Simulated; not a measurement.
Species: Ac11+. Configuration: [Xe] 4f14 5d10 (the NIST ground configuration). Method: Dirac Kohn-Sham, BLYP, spin-unpolarised, spherical densities, finite nucleus; Fermi nuclear charge, rms radius 5.6697 fm; computed with a radial shooting solver on a logarithmic mesh with Libxc functionals.

Radial electron density D(r) = 4 pi r^2 rho(r):

```
   r/bohr * D(r) (the largest magnitude, 170, reaches the edge; | marks zero)
 0.001329 |        *
 0.001535 |          *
 0.001773 |            *
 0.002048 |              *
 0.002365 |                 *
 0.002731 |                    *
 0.003154 |                       *
 0.003642 |                           *
 0.004207 |                              *
 0.004858 |                                  *
 0.005566 |                                     *
 0.006428 |                                        *
 0.007423 |                                          *
 0.008573 |                                           *
 0.009901 |                                           *
  0.01143 |                                          *
  0.01321 |                                         *
  0.01525 |                                       *
  0.01761 |                                      *
  0.02034 |                                      *
  0.02349 |                                       *
  0.02691 |                                           *
  0.03108 |                                               *
   0.0359 |                                                   *
  0.04146 |                                                      *
  0.04788 |                                                      *
  0.05529 |                                                   *
  0.06386 |                                               *
  0.07375 |                                            *
  0.08517 |                                            *
  0.09836 |                                                *
   0.1127 |                                                   *
   0.1301 |                                                    *
   0.1503 |                                               *
   0.1736 |                                       *
   0.2005 |                                *
   0.2315 |                               *
   0.2674 |                                  *
   0.3088 |                                     *
   0.3566 |                                  *
   0.4118 |                          *
   0.4756 |                  *
   0.5449 |             *
   0.6293 |           *
   0.7268 |          *
   0.8394 |         *
   0.9694 |      *
    1.119 |   *
    1.293 | *
    1.493 |*
    1.724 *
    1.991 *
    2.282 *
    2.635 *
    3.043 *
```

D(r) has 4 maxima, at r = 0.00936, 0.0442, 0.123, 0.309 bohr, and minima at 0.0189, 0.0780, 0.221 bohr, inside which lie 2.05, 10.94, 30.21 electrons.

Cost: the run behind this took 0.16 s of wall time on one thread (processor not recorded).
